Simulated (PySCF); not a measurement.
One ligand Y is varied and pulled off as a radical: Cd(OH)1–Y. Gas-phase values, no solvent. One relaxed conformer stands for each flexible species; it need not be the lowest. Multiplicities are imposed; where one is given, others were not computed. Strings in code marks are SMILES.

Computed with B3LYP-D3(BJ)/def2-TZVP // TPSS-D3(BJ)/def2-SVP run with PySCF 2.14.0. All candidates: neutral, multiplicity 1. B3LYP has the VWN-RPA correlation part, as in Gaussian. 

```json
{
 "LUMO": "-1.91 eV",
 "HOMO": "-7.84 eV",
 "HOMO–LUMO gap": "5.93 eV"
}
```

Which member has these values?
(A) [Cd(OH)(Cl)]
(B) [Cd(OH)(N(CH3)2)]
(C) [Cd(OH)(F)]
(D) [Cd(OH)2]

D, [Cd(OH)2]. The others give [Cd(OH)(N(CH3)2)]: -1.39 eV, -5.63 eV, 4.24 eV; [Cd(OH)(F)]: -2.34 eV, -8.25 eV, 5.91 eV; [Cd(OH)(Cl)]: -2.31 eV, -8.10 eV, 5.79 eV
